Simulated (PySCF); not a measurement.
PySCF input (BP86/def2-TZVPD):

```python
from pyscf import gto, scf, dft

mol = gto.M(
    atom='''
    C    -1.04362215    0.14891845   -0.14969924
    S     0.55418527   -0.01630678    0.03077809
    H    -1.39596080    0.95534934   -0.78706621
    H    -1.76903875   -0.49975121    0.32998966
    H     0.55976817   -1.08820041    0.86282249
    ''',
    basis='def2-tzvpd',
    charge=1,
    spin=0,
    verbose=4,
)

mf = dft.RKS(mol, xc='bp86').density_fit(auxbasis='def2-universal-jkfit')
mf.grids.level = 3
mf.conv_tol = 1e-9
mf.max_cycle = 100
mf.max_memory = 1500
mf.kernel()
if not mf.converged:
    mf = mf.newton()
    mf.kernel(mf.make_rdm1())
mf.analyze()
```

Output:

```
PySCF version 2.14.0

[INPUT] verbose = 4
[INPUT] num. atoms = 5
[INPUT] num. electrons = 24
[INPUT] charge = 1
[INPUT] spin (= nelec alpha-beta = 2S) = 0
[INPUT] symmetry False subgroup None
[INPUT] Mole.unit = angstrom
[INPUT] Symbol           X                Y                Z      unit          X                Y                Z       unit  Magmom
[INPUT]  1 C     -1.043622150000   0.148918450000  -0.149699240000 AA   -1.972160041030   0.281415085395  -0.282890564656 Bohr   0.0
[INPUT]  2 S      0.554185270000  -0.016306780000   0.030778090000 AA    1.047258382568  -0.030815348174   0.058162160737 Bohr   0.0
[INPUT]  3 H     -1.395960800000   0.955349340000  -0.787066210000 AA   -2.637983592629   1.805348605884  -1.487339578799 Bohr   0.0
[INPUT]  4 H     -1.769038750000  -0.499751210000   0.329989660000 AA   -3.342998741243  -0.944392917320   0.623590081338 Bohr   0.0
[INPUT]  5 H      0.559768170000  -1.088200410000   0.862822490000 AA    1.057808534549  -2.056400743539   1.630498200215 Bohr   0.0

nuclear repulsion = 52.7557329114484
number of shells = 44
number of NR pGTOs = 157
number of NR cGTOs = 110
basis = def2-tzvpd
ecp = {}

******** <class 'pyscf.df.df_jk.DFRKS'> ********
method = DFRKS
initial guess = minao
damping factor = 0
level_shift factor = 0
DIIS = <class 'pyscf.scf.diis.CDIIS'>
diis_start_cycle = 1
diis_space = 8
diis_damp = 0
SCF conv_tol = 1e-09
SCF conv_tol_grad = None
SCF max_cycles = 100
direct_scf = False
XC library pyscf.dft.libxc version 7.1.2
    S. Lehtola, C. Steigemann, M. J. T. Oliveira, and M. A. L. Marques,  SoftwareX 7, 1–5 (2018)
XC functionals = bp86
    A. D. Becke,  Phys. Rev. A 38, 3098 (1988)
    J. P. Perdew,  Phys. Rev. B 33, 8822 (1986)
    J. P. Perdew,  Phys. Rev. B 34, 7406–7406 (1986)
radial grids:
    Treutler-Ahlrichs [JCP 102, 346 (1995); DOI:10.1063/1.469408] (M4) radial grids

becke partition: Becke, JCP 88, 2547 (1988); DOI:10.1063/1.454033
pruning grids: <function nwchem_prune>
grids dens level: 3
symmetrized grids: False
atomic radii adjust function: <function treutler_atomic_radii_adjust>
small_rho_cutoff = 0
Set gradient conv threshold to 3.16228e-05
Initial guess from minao.
tot grids = 62424
init E= -438.234446379664
  HOMO = -0.344421729922237  LUMO = -0.174297836024362  gap/eV = 4.62931
cycle= 1 E= -437.825812771129  delta_E= 0.409  |g|= 0.191  |ddm|= 1.59
  HOMO = -0.603966517966107  LUMO = -0.409357991003468  gap/eV = 5.29557
cycle= 2 E= -437.796952332824  delta_E= 0.0289  |g|= 0.359  |ddm|= 0.476
  HOMO = -0.590097566614605  LUMO = -0.416449833031397  gap/eV = 4.72520
cycle= 3 E= -437.830398395658  delta_E= -0.0334  |g|= 0.119  |ddm|= 0.338
  HOMO = -0.580477886348928  LUMO = -0.404783769412145  gap/eV = 4.78088
cycle= 4 E= -437.83465409114  delta_E= -0.00426  |g|= 0.0128  |ddm|= 0.0843
  HOMO = -0.581612048055073  LUMO = -0.405512897380973  gap/eV = 4.79190
cycle= 5 E= -437.834689992634  delta_E= -3.59e-05  |g|= 0.00305  |ddm|= 0.0156
  HOMO = -0.58108478363167  LUMO = -0.405203327611538  gap/eV = 4.78598
cycle= 6 E= -437.834693056553  delta_E= -3.06e-06  |g|= 0.000645  |ddm|= 0.00328
  HOMO = -0.581177862010906  LUMO = -0.40525723819205  gap/eV = 4.78704
cycle= 7 E= -437.834693167537  delta_E= -1.11e-07  |g|= 0.000224  |ddm|= 0.000689
  HOMO = -0.581182912820747  LUMO = -0.405261816096807  gap/eV = 4.78706
cycle= 8 E= -437.834693190582  delta_E= -2.3e-08  |g|= 3.93e-05  |ddm|= 0.000202
  HOMO = -0.581183543324276  LUMO = -0.405263285817419  gap/eV = 4.78703
cycle= 9 E= -437.834693183854  delta_E= 6.73e-09  |g|= 6.62e-06  |ddm|= 3.82e-05
  HOMO = -0.581182697333563  LUMO = -0.405262186230754  gap/eV = 4.78704
cycle= 10 E= -437.834693183863  delta_E= -8.36e-12  |g|= 8.71e-07  |ddm|= 6.3e-06
  HOMO = -0.581182623781798  LUMO = -0.405262033866315  gap/eV = 4.78704
Extra cycle  E= -437.834693183861  delta_E= 1.25e-12  |g|= 2.66e-06  |ddm|= 2.65e-06
converged SCF energy = -437.834693183861
**** SCF Summaries ****
Total Energy =                        -437.834693183861361
Nuclear Repulsion Energy =              52.755732911448419
One-electron Energy =                 -700.030679939670222
Two-electron Energy =                  209.440253844360427
Two-electron Coulomb Energy =          241.391326285155628
DFT Exchange-Correlation Energy =      -31.951072440795208
HOMO-LUMO gap [eV] =                     4.787043081056336
**** MO energy ****
MO #1   energy= -88.43240705653    occ= 2
MO #2   energy= -10.244434593172   occ= 2
MO #3   energy= -8.01077460145602  occ= 2
MO #4   energy= -6.03004268947512  occ= 2
MO #5   energy= -6.02838218458325  occ= 2
MO #6   energy= -6.0251035297934   occ= 2
MO #7   energy= -1.04333012009964  occ= 2
MO #8   energy= -0.847069369061789 occ= 2
MO #9   energy= -0.716472285716321 occ= 2
MO #10  energy= -0.663846498426569 occ= 2
MO #11  energy= -0.588508210967582 occ= 2
MO #12  energy= -0.581182623781798 occ= 2
MO #13  energy= -0.405262033866315 occ= 0
MO #14  energy= -0.275000962847766 occ= 0
MO #15  energy= -0.212152248751305 occ= 0
MO #16  energy= -0.163849858836295 occ= 0
MO #17  energy= -0.143648279487057 occ= 0
MO #18  energy= -0.134071646700243 occ= 0
MO #19  energy= -0.128101925917857 occ= 0
MO #20  energy= -0.112259113160563 occ= 0
MO #21  energy= -0.100905877948128 occ= 0
MO #22  energy= -0.0819209291492965 occ= 0
MO #23  energy= -0.0732694151407285 occ= 0
MO #24  energy= -0.0576145554943568 occ= 0
MO #25  energy= -0.0255626508190557 occ= 0
MO #26  energy= -0.00998130079537585 occ= 0
MO #27  energy= 0.0145876840607372 occ= 0
MO #28  energy= 0.0194359044320988 occ= 0
MO #29  energy= 0.0200838765152826 occ= 0
MO #30  energy= 0.0382568163274693 occ= 0
MO #31  energy= 0.0663021264615819 occ= 0
MO #32  energy= 0.0720658453991732 occ= 0
MO #33  energy= 0.082635229709708  occ= 0
MO #34  energy= 0.0889137045636417 occ= 0
MO #35  energy= 0.112619091811812  occ= 0
MO #36  energy= 0.13820291262094   occ= 0
MO #37  energy= 0.143647532994634  occ= 0
MO #38  energy= 0.144135160240824  occ= 0
MO #39  energy= 0.14571900176763   occ= 0
MO #40  energy= 0.157353844590395  occ= 0
MO #41  energy= 0.161890217698314  occ= 0
MO #42  energy= 0.186866665830166  occ= 0
MO #43  energy= 0.214513681020258  occ= 0
MO #44  energy= 0.229090762496928  occ= 0
MO #45  energy= 0.23158093578291   occ= 0
MO #46  energy= 0.261757716965302  occ= 0
MO #47  energy= 0.281540019581146  occ= 0
MO #48  energy= 0.313109725903956  occ= 0
MO #49  energy= 0.343728642871811  occ= 0
MO #50  energy= 0.355355543298544  occ= 0
MO #51  energy= 0.38187290277266   occ= 0
MO #52  energy= 0.431331484054847  occ= 0
MO #53  energy= 0.441368270181224  occ= 0
MO #54  energy= 0.452573450842303  occ= 0
MO #55  energy= 0.474250072433991  occ= 0
MO #56  energy= 0.48684822511513   occ= 0
MO #57  energy= 0.539083175010148  occ= 0
MO #58  energy= 0.651773930388249  occ= 0
MO #59  energy= 0.696824408244201  occ= 0
MO #60  energy= 0.769018565907705  occ= 0
MO #61  energy= 0.778617769243363  occ= 0
MO #62  energy= 0.845626791590082  occ= 0
MO #63  energy= 1.07988937413874   occ= 0
MO #64  energy= 1.1534480809568    occ= 0
MO #65  energy= 1.1947035642116    occ= 0
MO #66  energy= 1.22574093984852   occ= 0
MO #67  energy= 1.23404895817824   occ= 0
MO #68  energy= 1.23664231221268   occ= 0
MO #69  energy= 1.26051703941685   occ= 0
MO #70  energy= 1.26538417112799   occ= 0
MO #71  energy= 1.30596647059131   occ= 0
MO #72  energy= 1.38165965931458   occ= 0
MO #73  energy= 1.42316595174094   occ= 0
MO #74  energy= 1.4747464141433    occ= 0
MO #75  energy= 1.49094431527613   occ= 0
MO #76  energy= 1.54610788288762   occ= 0
MO #77  energy= 1.54638844648211   occ= 0
MO #78  energy= 1.55023084635095   occ= 0
MO #79  energy= 1.67936838285148   occ= 0
MO #80  energy= 1.72565915724429   occ= 0
MO #81  energy= 1.74035882744055   occ= 0
MO #82  energy= 1.77871135366863   occ= 0
MO #83  energy= 1.84618462805597   occ= 0
MO #84  energy= 1.86861351029005   occ= 0
MO #85  energy= 1.9455905926018    occ= 0
MO #86  energy= 2.02511880605348   occ= 0
MO #87  energy= 2.18325623027632   occ= 0
MO #88  energy= 2.24442254135902   occ= 0
MO #89  energy= 2.28250927650551   occ= 0
MO #90  energy= 2.38981821163841   occ= 0
MO #91  energy= 2.44517935837666   occ= 0
MO #92  energy= 2.54149157037085   occ= 0
MO #93  energy= 2.68947235646459   occ= 0
MO #94  energy= 2.71450818057497   occ= 0
MO #95  energy= 2.75226250816611   occ= 0
MO #96  energy= 2.78612424906585   occ= 0
MO #97  energy= 2.86133228841205   occ= 0
MO #98  energy= 2.96729833102786   occ= 0
MO #99  energy= 3.09768912792506   occ= 0
MO #100 energy= 3.09849376740178   occ= 0
MO #101 energy= 3.12572418081354   occ= 0
MO #102 energy= 3.32945286536503   occ= 0
MO #103 energy= 3.39099518908465   occ= 0
MO #104 energy= 3.86119546813739   occ= 0
MO #105 energy= 4.18829745878432   occ= 0
MO #106 energy= 8.45789204035959   occ= 0
MO #107 energy= 8.6139976270125    occ= 0
MO #108 energy= 8.91188191163546   occ= 0
MO #109 energy= 19.7005396413589   occ= 0
MO #110 energy= 21.6059858501064   occ= 0
 ** Mulliken pop on meta-lowdin orthogonal AOs  **
 ** Mulliken pop  **
pop of  0 C 1s            1.99987
pop of  0 C 2s            1.13440
pop of  0 C 3s            0.00478
pop of  0 C 4s            0.00098
pop of  0 C 5s            0.00021
pop of  0 C 6s            0.00053
pop of  0 C 2px           1.07064
pop of  0 C 2py           1.02993
pop of  0 C 2pz           0.89020
pop of  0 C 3px           0.00642
pop of  0 C 3py           0.00271
pop of  0 C 3pz           0.00182
pop of  0 C 4px           0.00040
pop of  0 C 4py           0.00123
pop of  0 C 4pz           0.00100
pop of  0 C 3dxy          0.00171
pop of  0 C 3dyz          0.00229
pop of  0 C 3dz^2         0.00172
pop of  0 C 3dxz          0.00226
pop of  0 C 3dx2-y2       0.00422
pop of  0 C 4dxy          0.00104
pop of  0 C 4dyz          0.00030
pop of  0 C 4dz^2         0.00014
pop of  0 C 4dxz          0.00060
pop of  0 C 4dx2-y2       0.00019
pop of  0 C 5dxy          0.00134
pop of  0 C 5dyz          0.00033
pop of  0 C 5dz^2         0.00006
pop of  0 C 5dxz          0.00128
pop of  0 C 5dx2-y2       0.00015
pop of  0 C 4f-3          0.00079
pop of  0 C 4f-2          0.00065
pop of  0 C 4f-1          0.00022
pop of  0 C 4f+0          0.00079
pop of  0 C 4f+1          0.00066
pop of  0 C 4f+2          0.00054
pop of  0 C 4f+3          0.00123
pop of  1 S 1s            1.99999
pop of  1 S 2s            1.99961
pop of  1 S 3s            1.66793
pop of  1 S 4s            0.00445
pop of  1 S 5s            0.00136
pop of  1 S 6s            0.00070
pop of  1 S 2px           1.99983
pop of  1 S 2py           1.99982
pop of  1 S 2pz           1.99982
pop of  1 S 3px           1.15941
pop of  1 S 3py           1.25595
pop of  1 S 3pz           1.26256
pop of  1 S 4px           0.01097
pop of  1 S 4py           0.01236
pop of  1 S 4pz           0.01024
pop of  1 S 5px           0.00249
pop of  1 S 5py           0.00020
pop of  1 S 5pz           0.00018
pop of  1 S 6px           0.00019
pop of  1 S 6py           0.00004
pop of  1 S 6pz           0.00005
pop of  1 S 7px           0.00009
pop of  1 S 7py           0.00005
pop of  1 S 7pz           0.00004
pop of  1 S 3dxy          0.00588
pop of  1 S 3dyz          0.01071
pop of  1 S 3dz^2         0.00340
pop of  1 S 3dxz          0.00743
pop of  1 S 3dx2-y2       0.01087
pop of  1 S 4dxy          0.00109
pop of  1 S 4dyz          0.00056
pop of  1 S 4dz^2         0.00026
pop of  1 S 4dxz          0.00061
pop of  1 S 4dx2-y2       0.00097
pop of  1 S 5dxy          0.00020
pop of  1 S 5dyz          0.00009
pop of  1 S 5dz^2         0.00031
pop of  1 S 5dxz          0.00014
pop of  1 S 5dx2-y2       0.00084
pop of  1 S 4f-3          0.00018
pop of  1 S 4f-2          0.00004
pop of  1 S 4f-1          0.00024
pop of  1 S 4f+0          0.00015
pop of  1 S 4f+1          0.00024
pop of  1 S 4f+2          0.00061
pop of  1 S 4f+3          0.00034
pop of  2 H 1s            0.76191
pop of  2 H 2s            0.00781
pop of  2 H 3s            0.00442
pop of  2 H 2px           0.00132
pop of  2 H 2py           0.00063
pop of  2 H 2pz           0.00040
pop of  2 H 3px           0.00160
pop of  2 H 3py           0.00068
pop of  2 H 3pz           0.00054
pop of  3 H 1s            0.76944
pop of  3 H 2s            0.00742
pop of  3 H 3s            0.00445
pop of  3 H 2px           0.00144
pop of  3 H 2py           0.00045
pop of  3 H 2pz           0.00026
pop of  3 H 3px           0.00103
pop of  3 H 3py           0.00083
pop of  3 H 3pz           0.00064
pop of  4 H 1s            0.81005
pop of  4 H 2s            0.01303
pop of  4 H 3s            0.00207
pop of  4 H 2px           0.00046
pop of  4 H 2py           0.00309
pop of  4 H 2pz           0.00193
pop of  4 H 3px           0.00178
pop of  4 H 3py           0.00056
pop of  4 H 3pz           0.00063
 ** Mulliken atomic charges  **
charge of    0C =     -0.16763
charge of    1S =      0.56650
charge of    2H =      0.22070
charge of    3H =      0.21404
charge of    4H =      0.16640

WARN: System has nonzero charge 1; the dipole moment is origin-dependent.
Location of origin: [0. 0. 0.]

Dipole moment(X, Y, Z, Debye): -1.39758, -0.60400,  0.42305
```

It need not be the lowest isomer of its formula.
